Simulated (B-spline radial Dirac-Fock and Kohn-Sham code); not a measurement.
## Form factor and incoherent scattering function of Au¹⁰⁺

System: Au¹⁰⁺ in the configuration 1s2 2s2 2p6 3s2 3p6 3d10 4s2 4p6 4d10 4f14 5s2 5p6 5d1.

Input of the calculation (task.json; shells as n, l, electrons):

```json
{"items": [{
  "Z": 79,
  "q": 10,
  "cfg": [[1, 0, 2], [2, 0, 2], [2, 1, 6], [3, 0, 2], [3, 1, 6], [3, 2, 10], [4, 0, 2], [4, 1, 6], [4, 2, 10], [4, 3, 14], [5, 0, 2], [5, 1, 6], [5, 2, 1]],
  "A": 197,
  "rrms": 5.4371,
  "do": ["scatter"],
  "s": [0.0, 0.08, 0.1, 0.13, 0.16, 0.19, 0.24, 0.3, 0.36, 0.45, 0.55, 0.68, 0.84, 1.03, 1.27, 1.57, 1.93, 2.38, 2.93, 3.61, 4.45, 5.48, 6.75],
  "pz": [0, 0.1, 0.2, 0.3, 0.4, 0.5, 0.6, 0.8, 1.0, 1.2, 1.4, 1.6, 1.8, 2.0, 2.5, 3.0, 4.0, 5.0, 7.0, 10.0, 15.0, 20.0, 30.0, 40.0, 60.0, 100.0],
  "hv_scatter": [2000, 5000, 10000, 17479.3, 20000, 100000, 200000, 1000000]
}]}
```

Command: `python xray_run.py task.json out`

Model: configuration-average Dirac-Fock orbitals. Program: a B-spline atomic structure program. f₀ is the Fourier transform of the spherical electron density, S the Waller-Hartree incoherent function, and s = sin θ/λ. The electron scattering factor follows from the Mott-Bethe formula f_e = 0.023934 Å⁻¹·(Z − f₀)/s².

| s (Å⁻¹) | f₀ | S | f_e (Å) |
| --- | --- | --- | --- |
| 0 | 69.000 | 0.000 | – |
| 0.08 | 68.127 | 0.804 | 40.662 |
| 0.1 | 67.647 | 1.234 | 27.172 |
| 0.13 | 66.750 | 2.017 | 17.349 |
| 0.16 | 65.658 | 2.935 | 12.474 |
| 0.19 | 64.396 | 3.952 | 9.682 |
| 0.24 | 61.989 | 5.779 | 7.068 |
| 0.3 | 58.757 | 8.051 | 5.383 |
| 0.36 | 55.343 | 10.305 | 4.369 |
| 0.45 | 50.246 | 13.569 | 3.398 |
| 0.55 | 44.995 | 16.992 | 2.691 |
| 0.68 | 39.094 | 21.008 | 2.066 |
| 0.84 | 33.172 | 25.195 | 1.554 |
| 1.03 | 27.615 | 29.396 | 1.159 |
| 1.27 | 22.393 | 34.027 | 0.840 |
| 1.57 | 18.150 | 39.082 | 0.591 |
| 1.93 | 15.199 | 44.217 | 0.410 |
| 2.38 | 12.742 | 49.089 | 0.280 |
| 2.93 | 10.117 | 53.146 | 0.192 |
| 3.61 | 7.511 | 56.551 | 0.131 |
| 4.45 | 5.659 | 59.496 | 0.089 |
| 5.48 | 4.612 | 61.996 | 0.059 |
| 6.75 | 3.758 | 64.050 | 0.040 |

f₀ starts at the number of electrons, 69, and has fallen to half at s ≈ 0.80 Å⁻¹. The sum of ⟨r²⟩ over the electrons is 18.79 bohr². For an ion f_e diverges as s goes to zero, because of the net charge.
